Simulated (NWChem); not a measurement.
```
           SMILES    formula       geometry optimised at
-  --------------  ---------  --------------------------
A        C1CC=CS1      C4H6S  B3LYP/6-31G* (spherical d)
B        C(#C)CSC      C4H6S  B3LYP/6-31G* (spherical d)
C   F[SiH](F)CC#N  C2H3F2NSi  B3LYP/6-31G* (spherical d)
D  C#C[Si](N)(F)F  C2H3F2NSi  B3LYP/6-31G* (spherical d)
```

Rank by dipole moment, lowest first, as NWChem gives it at r2SCAN/def2-TZVP. Flexible species stand in one conformer each, which need not be the lowest.

B (1.30 D), A (1.65 D), D (2.76 D), C (3.07 D)
